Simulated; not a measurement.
Reactions of Al2BBrClH3 (`[AlH2][BH][Al]([Cl])[Br]`).

Gas-phase electronic energies from the program, PBE0-D4/def2-TZVP geometries. CBS: MP2 limit from def2 TZ/QZ plus the TZ coupled-cluster correction, frozen cores. This one scheme is used for every species, atoms too. DFT in def2-TZVPP. Open shells (•) are unrestricted, without spin–orbit coupling. Spin–orbit coupling would lower the free atoms: a little for Al, B, Cl; clearly for Br. For Br, Ge outer-core shells are correlated without core-valence functions, so the limit isn't a true one: a few kJ/mol of doubt a bond, and 10 to 20 or more in all where bonds break to atoms. Scalar relativity is left out up to krypton. Each species was taken in one conformer, which may not be the lowest. Close contacts that the SMILES don't draw, and that count in the energies: Al···F 2.14 Å in `FC[BH][AlH2]`; Cl···B 2.18 Å in `[AlH2][BH]CCl`.

| reaction | MP2/CBS(def2) (kJ/mol) | PBE-D4 (kJ/mol) | B2PLYP (kJ/mol) | CCSD(T)/CBS(def2) (kJ/mol) |
| --- | --- | --- | --- | --- |
| `[AlH2][BH][Al]([Cl])[Br]` + `[SiH3][O][GeH3]` → `[SiH3][O][Al]([Cl])[Br]` + `[AlH2][BH][GeH3]` | -125 | -110 | -120 | -122 |
| `[AlH2][BH][Al]([Cl])[Br]` + H₂O → `[OH][Al]([Cl])[Br]` + `[BH2][AlH2]` | -133 | -107 | -135 | -125 |
| `[AlH2][BH][Al]([Cl])[Br]` + H₂S → `[SH][Al]([Cl])[Br]` + `[BH2][AlH2]` | -117 | -94 | -108 | -106 |
| `[AlH2][BH][Al]([Cl])[Br]` + NH₃ → `[NH2][Al]([Cl])[Br]` + `[BH2][AlH2]` | -96 | -70 | -94 | -88 |
| `[AlH2][BH][Al]([Cl])[Br]` + HCl → `[Cl][Al]([Cl])[Br]` + `[BH2][AlH2]` | -158 | -130 | -151 | -148 |
| `[AlH2][BH][Al]([Cl])[Br]` → 2 Al• + B• + Br• + Cl• + 3 H• | 2272 | 2223 | 2178 | 2227 |
| `[AlH2][BH][Al]([Cl])[Br]` + HBr → `[Cl][Al]([Br])[Br]` + `[BH2][AlH2]` | -161 | -130 | -150 | -149 |
| `[AlH2][BH][Al]([Cl])[Br]` + `CCCF` → `FC[BH][AlH2]` + `C[CH2][Al]([Cl])[Br]` | -46 | -38 | -39 | -38 |
| `[AlH2][BH][Al]([Cl])[Br]` + `FCCl` → `[F][Al]([Cl])[Br]` + `[AlH2][BH]CCl` | -287 | -245 | -261 | -266 |
| `[AlH2][BH][Al]([Cl])[Br]` + `O[SiH3]` → `[SiH3][O][Al]([Cl])[Br]` + `[BH2][AlH2]` | -158 | -125 | -156 | -151 |

Largest T1 diagnostic: 0.018, for Al•.

Wall-clock times of runs on species here (2 to 11 atoms): PBE-D4/def2-TZVPP single point (22 runs), 0.2 to 5.5 s each on 2 to 4 threads; PBE0-D4/def2-TZVPP single point (22 runs), 0.2 to 8.6 s each on 2 to 4 threads; PBE0-D4/def2-TZVP relaxation (21 runs), 0.6 s to 3.3 min each on 2 to 4 threads; CCSD(T)/def2-TZVPP single point (22 runs), 0.25 s to 7.7 min each on 2 to 4 threads, plus one NVIDIA H100 GPU for one of the runs; PBE0-D4/def2-TZVP vibrational analysis (22 runs), 0.8 s to 5.9 min each on 2 to 4 threads. They ran on various AMD EPYC, Arm Neoverse and Intel Xeon processors (where recorded). Some hosts and some GPUs were shared with other jobs. The program was a development build.
